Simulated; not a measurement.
Species: Pu88+. Configuration: [He] 2s2 2p2 (the NIST ground configuration). Method: Dirac Kohn-Sham, exchange-only PBE, spin-unpolarised, spherical densities, finite nucleus; open shells fill j = l - 1/2 first; Fermi nuclear charge, rms radius 5.8948 fm; computed with a radial shooting solver on a logarithmic mesh with Libxc functionals.

Normalised radial functions P(r) = r R(r) (large component), r in bohr:

r	1s1/2
0.0007777	2.5364
0.0009349	2.8612
0.001124	3.2173
0.001351	3.6041
0.001637	4.0381
0.001967	4.4787
0.002365	4.9361
0.002842	5.3991
0.003444	5.8714
0.00414	6.2922
0.004976	6.6550
0.006029	6.9381
0.007247	7.0816
0.008711	7.0643
0.01047	6.8557
0.01269	6.4140
0.01525	5.7770
0.01833	4.9591
0.02204	4.0183
0.0267	2.9960
0.03209	2.0759
0.03858	1.3005
0.04637	0.7218
0.05618	0.3342
0.06753	0.1335
0.08118	0.0432
0.09836	0.0101
0.1182	0.0018
0.1421	0.0002
0.1708	0.0000

1s1/2: eigenvalue -133295 eV, 0 radial nodes, <r> = 0.0132 bohr, 90 % of the charge inside 0.0245 bohr.

The calculation behind this needed 0.04 s of wall time on one thread (processor not recorded).
